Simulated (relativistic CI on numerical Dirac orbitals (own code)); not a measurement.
# Sensitivity of the levels of Es³¹⁺ to α and to the nuclear radius

Method of calculation: Dirac-Coulomb-Breit CI, KLI orbitals optimised for each configuration, derivatives by finite differences, unscaled Slater integrals, QED left out (own radial code, finite nucleus).

CI space (outside the closed core [Kr] 4d10 4f14): 5s2.5p6, 5s2.5p5.5d, 5s.5p6.5d, 5s2.5p5.5f, 5s.5p6.5f, 5p6.5d2, 5p5.5d3, 5p5.5d2.5f. Double excitations out of closed p, d and f shells are left out; levels of such configurations are missing from the list, as are those of other unlisted configurations, and high levels can miss mixing partners.

With x = (α/α₀)² − 1 an excitation energy changes as ω = ω₀ + qx; K = 2q/ω₀ is the relative enhancement. Terms are leading LS components, so labels can repeat. The field-shift factor is F = δν/δ⟨r²⟩ for the transition from the lowest level.

Lowest level 5s2.5p6 1S_0.

```csv
Level,ω₀ (cm⁻¹),q (cm⁻¹),F (GHz/fm²)
5s2.5p5.5d 3P°_0,958398,52750,66.8
5s2.5p5.5d 3P°_1,987594,61700,68.7
5s2.5p5.5d 3F°_3,1002921,55040,63.9
5s2.5p5.5d 3D°_2,1010379,55060,67.1
5s2.5p5.5d 3F°_4,1134497,210900,85.1
5s2.5p5.5d 1D°_2,1149033,210900,90.3
5s2.5p5.5d 3D°_3,1179753,209300,92.9
5s2.5p5.5d 1P°_1,1285269,231400,67.2
5s2.5p5.5d 3F°_2,1875056,1.382e+06,-992
5s2.5p5.5d 1P°_1,1985173,1.338e+06,-941
5s2.5p5.5d 3P°_2,2032846,1.539e+06,-962
5s2.5p5.5d 3F°_3,2045912,1.536e+06,-964
5s2.5p5.5f 3D_1,2378261,370800,-744
5s2.5p5.5f 3D_2,2411798,336800,-489
5s2.5p5.5f 3G_4,2439244,203500,182
5s2.5p5.5f 3F_3,2450935,231500,73.5
5s2.5p5.5f 3G_5,2461816,236200,190
5s2.5p5.5f 1F_3,2470979,269200,5.1
5s2.5p5.5f 3F_4,2498839,235600,192
5s2.5p5.5f 1D_2,2520347,252600,56.6
5s.5p6.5d 3D_1,2650440,1.388e+06,-6380
5s.5p6.5d 3D_2,2656344,1.429e+06,-6580
5s.5p6.5d 3D_3,2777390,1.651e+06,-6910
```

At this charge energies of transitions that change n are usually good to better than 1 %, and those within a shell (Δn = 0) to a few per cent.

Q: Which transition from the lowest level has the largest |K|?

A: 5s2.5p5.5d 3P°_2 at 2032846 cm⁻¹, K = 1.51.
